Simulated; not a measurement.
Input (B3LYP-D3(BJ)/def2-TZVP):

Input:
```yaml
crystal:
  periodic: [false, false, false]
  atoms:
    - {symbol: C, position_ang: [1.29847246, -0.08974165, 0.01946804]}
    - {symbol: C, position_ang: [-0.16194709, -0.05595321, 0.09109476]}
    - {symbol: C, position_ang: [-1.27135296, 0.54312962, 0.50100431]}
    - {symbol: C, position_ang: [-1.42117484, -0.69052544, -0.29227141]}
    - {symbol: H, position_ang: [1.66445337, -1.00029042, 0.49577166]}
    - {symbol: H, position_ang: [1.61717315, -0.11483191, -1.02327351]}
    - {symbol: H, position_ang: [1.74024498, 0.77438026, 0.51413414]}
    - {symbol: H, position_ang: [-1.73859534, 1.36201428, 0.99128986]}
    - {symbol: H, position_ang: [-1.84232895, -0.79060891, -1.28089194]}
basis:
  gaussian:
    orbitals: def2-TZVP
hamiltonian:
  xc: b3lyp
  dispersion: d3bj
magnetization: {spin_polarized: true, initial_magnetization: 1}
relax: {f_tol: 0.002, max_steps: 150}
```

Output:

```
Functional definition: B3LYP
integrals: 0.05 GiB planned
940 factors; their error is unknown
mean field: 0.73 GiB planned
mean field evaluation 1: about -4218.4013 eV, gradient 4.2e1 eV
mean field evaluation 2: about -4215.2177 eV, gradient 4.8e1 eV
mean field evaluation 4: about -4226.9081 eV, gradient 4.6e0 eV
mean field evaluation 8: about -4227.0031 eV, gradient 4.5e-2 eV
mean field evaluation 16: about -4226.9897 eV, gradient 9.1e-4 eV
mean field -4226.98974891 eV, -155.3390081160 hartree, gradient 3.0e-5 eV, S^2 0.753802; 0 other end points of the search recorded, 0 dependent functions left out
the calculation of the forces begins
reference -4226.99000099 eV, -155.3390173796 hartree; 15, 14 occupied and 139, 140 virtual orbitals, 940 factors
relax step   1: F+E_penalty+E_count = -4227.24382647 eV  Δ(F+E_penalty+E_count) = +0.000e0 eV  max|allowed force component| = 1.229e0 eV/Å  Δτ_max = 0.0000 Å  (35 SCF iters, accepted)
these checks for a lower state are left out or cut short: starts, cluster_reference, orbital_swaps, neighbouring_geometries, increment
integrals: 0.05 GiB planned
940 factors; their error is unknown
mean field: 0.73 GiB planned
mean field -4227.00893316 eV, -155.3397131241 hartree, gradient 2.6e-5 eV, S^2 0.753718; 0 other end points of the search recorded, 0 dependent functions left out
the calculation of the forces begins
reference -4227.00918563 eV, -155.3397224021 hartree; 15, 14 occupied and 139, 140 virtual orbitals, 940 factors
relax step   2: F+E_penalty+E_count = -4227.26277116 eV  Δ(F+E_penalty+E_count) = -1.894e-2 eV  max|allowed force component| = 4.064e-1 eV/Å  Δτ_max = 0.0199 Å  (37 SCF iters, accepted)
these checks for a lower state are left out or cut short: starts, cluster_reference, orbital_swaps, neighbouring_geometries, increment
integrals: 0.05 GiB planned
940 factors; their error is unknown
mean field: 0.73 GiB planned
mean field evaluation 32: about -4227.0126 eV, gradient 3.7e-1 eV
mean field -4227.01302747 eV, -155.3398635872 hartree, gradient 1.9e-5 eV, S^2 0.753665; 0 other end points of the search recorded, 0 dependent functions left out
the calculation of the forces begins
reference -4227.01327993 eV, -155.3398728649 hartree; 15, 14 occupied and 139, 140 virtual orbitals, 940 factors
relax step   3: F+E_penalty+E_count = -4227.26678482 eV  Δ(F+E_penalty+E_count) = -4.014e-3 eV  max|allowed force component| = 7.136e-2 eV/Å  Δτ_max = 0.0212 Å  (37 SCF iters, accepted)
these checks for a lower state are left out or cut short: starts, cluster_reference, orbital_swaps, neighbouring_geometries, increment
integrals: 0.05 GiB planned
940 factors; their error is unknown
mean field: 0.73 GiB planned
mean field -4227.01341235 eV, -155.3398777313 hartree, gradient 1.7e-5 eV, S^2 0.753663; 0 other end points of the search recorded, 0 dependent functions left out
the calculation of the forces begins
reference -4227.01366470 eV, -155.3398870050 hartree; 15, 14 occupied and 139, 140 virtual orbitals, 940 factors
relax step   4: F+E_penalty+E_count = -4227.26715403 eV  Δ(F+E_penalty+E_count) = -3.692e-4 eV  max|allowed force component| = 4.506e-2 eV/Å  Δτ_max = 0.0095 Å  (37 SCF iters, accepted)
these checks for a lower state are left out or cut short: starts, cluster_reference, orbital_swaps, neighbouring_geometries, increment
integrals: 0.05 GiB planned
940 factors; their error is unknown
mean field: 0.73 GiB planned
mean field -4227.01362295 eV, -155.3398854705 hartree, gradient 1.7e-5 eV, S^2 0.753663; 0 other end points of the search recorded, 0 dependent functions left out
the calculation of the forces begins
reference -4227.01387521 eV, -155.3398947411 hartree; 15, 14 occupied and 139, 140 virtual orbitals, 940 factors
relax step   5: F+E_penalty+E_count = -4227.26736638 eV  Δ(F+E_penalty+E_count) = -2.124e-4 eV  max|allowed force component| = 9.167e-3 eV/Å  Δτ_max = 0.0137 Å  (38 SCF iters, accepted)
these checks for a lower state are left out or cut short: starts, cluster_reference, orbital_swaps, neighbouring_geometries, increment
integrals: 0.05 GiB planned
940 factors; their error is unknown
mean field: 0.73 GiB planned
mean field -4227.01367487 eV, -155.3398873787 hartree, gradient 1.8e-5 eV, S^2 0.753661; 0 other end points of the search recorded, 0 dependent functions left out
the calculation of the forces begins
reference -4227.01392715 eV, -155.3398966499 hartree; 15, 14 occupied and 139, 140 virtual orbitals, 940 factors
relax step   6: F+E_penalty+E_count = -4227.26741234 eV  Δ(F+E_penalty+E_count) = -4.596e-5 eV  max|allowed force component| = 7.325e-3 eV/Å  Δτ_max = 0.0074 Å  (39 SCF iters, accepted)
these checks for a lower state are left out or cut short: starts, cluster_reference, orbital_swaps, neighbouring_geometries, increment
integrals: 0.05 GiB planned
940 factors; their error is unknown
mean field: 0.73 GiB planned
mean field evaluation 64: about -4227.0136 eV, gradient 1.6e-5 eV
mean field -4227.01358004 eV, -155.3398838938 hartree, gradient 1.6e-5 eV, S^2 0.753663; 0 other end points of the search recorded, 0 dependent functions left out
the calculation of the forces begins
reference -4227.01383237 eV, -155.3398931666 hartree; 15, 14 occupied and 139, 140 virtual orbitals, 940 factors
relax step   7: F+E_penalty+E_count = -4227.26736927 eV  Δ(F+E_penalty+E_count) = +4.307e-5 eV  max|allowed force component| = 2.600e-2 eV/Å  Δτ_max = 0.0106 Å  (37 SCF iters, rejected (line search))
these checks for a lower state are left out or cut short: starts, cluster_reference, orbital_swaps, neighbouring_geometries, increment
integrals: 0.05 GiB planned
940 factors; their error is unknown
mean field: 0.73 GiB planned
mean field -4227.01368888 eV, -155.3398878935 hartree, gradient 1.8e-5 eV, S^2 0.753661; 0 other end points of the search recorded, 0 dependent functions left out
the calculation of the forces begins
reference -4227.01394120 eV, -155.3398971661 hartree; 15, 14 occupied and 139, 140 virtual orbitals, 940 factors
relax step   8: F+E_penalty+E_count = -4227.26743855 eV  Δ(F+E_penalty+E_count) = -2.621e-5 eV  max|allowed force component| = 2.393e-3 eV/Å  Δτ_max = 0.0051 Å  (39 SCF iters, accepted)
these checks for a lower state are left out or cut short: starts, cluster_reference, orbital_swaps, neighbouring_geometries, increment
integrals: 0.05 GiB planned
940 factors; their error is unknown
mean field: 0.73 GiB planned
mean field -4227.01369444 eV, -155.3398880978 hartree, gradient 1.8e-5 eV, S^2 0.753660; 0 other end points of the search recorded, 0 dependent functions left out
the calculation of the forces begins
reference -4227.01394676 eV, -155.3398973706 hartree; 15, 14 occupied and 139, 140 virtual orbitals, 940 factors
relax step   9: F+E_penalty+E_count = -4227.26744447 eV  Δ(F+E_penalty+E_count) = -5.918e-6 eV  max|allowed force component| = 3.802e-3 eV/Å  Δτ_max = 0.0055 Å  (38 SCF iters, accepted)
these checks for a lower state are left out or cut short: starts, cluster_reference, orbital_swaps, neighbouring_geometries, increment
integrals: 0.05 GiB planned
940 factors; their error is unknown
mean field: 0.73 GiB planned
mean field -4227.01369604 eV, -155.3398881568 hartree, gradient 1.8e-5 eV, S^2 0.753661; 0 other end points of the search recorded, 0 dependent functions left out
the calculation of the forces begins
reference -4227.01394837 eV, -155.3398974296 hartree; 15, 14 occupied and 139, 140 virtual orbitals, 940 factors
relax step  10: F+E_penalty+E_count = -4227.26744518 eV  Δ(F+E_penalty+E_count) = -7.153e-7 eV  max|allowed force component| = 1.057e-3 eV/Å  Δτ_max = 0.0004 Å  (38 SCF iters, accepted)
integrals: 0.05 GiB planned
940 factors; their error is unknown
mean field: 0.73 GiB planned
mean field evaluation 96: about -4226.9332 eV, gradient 4.6e0 eV
mean field -4227.01369604 eV, -155.3398881568 hartree, gradient 1.8e-5 eV, S^2 0.753661; 1 other end points of the search recorded, 0 dependent functions left out
the calculation of the forces begins
reference -4227.01394837 eV, -155.3398974296 hartree; 15, 14 occupied and 139, 140 virtual orbitals, 940 factors
Total energy: -4227.26769751 eV, -155.3492225384 hartree
Atom 0 at     1.297448    -0.085116     0.021388 Å, force    -0.000142     0.000345     0.000233 eV/Å
Atom 1 at    -0.170415    -0.029229     0.081390 Å, force    -0.001053    -0.000609     0.000533 eV/Å
Atom 2 at    -1.272596     0.565761     0.469774 Å, force     0.001057     0.000076    -0.000249 eV/Å
Atom 3 at    -1.414573    -0.680613    -0.275662 Å, force     0.000236     0.000178     0.000124 eV/Å
Atom 4 at     1.647267    -1.029736     0.447313 Å, force    -0.000333     0.000108    -0.000104 eV/Å
Atom 5 at     1.632568    -0.066842    -1.018931 Å, force     0.000505    -0.000157    -0.000585 eV/Å
Atom 6 at     1.760711     0.741783     0.559508 Å, force     0.000223     0.000210     0.000185 eV/Å
Atom 7 at    -1.744827     1.380191     0.990453 Å, force    -0.000269     0.000009     0.000152 eV/Å
Atom 8 at    -1.850640    -0.858625    -1.258907 Å, force    -0.000224    -0.000161    -0.000289 eV/Å
Dipole moment:     0.297223     0.252358    -0.010002 e Å
```

It need not be the lowest isomer of its formula.
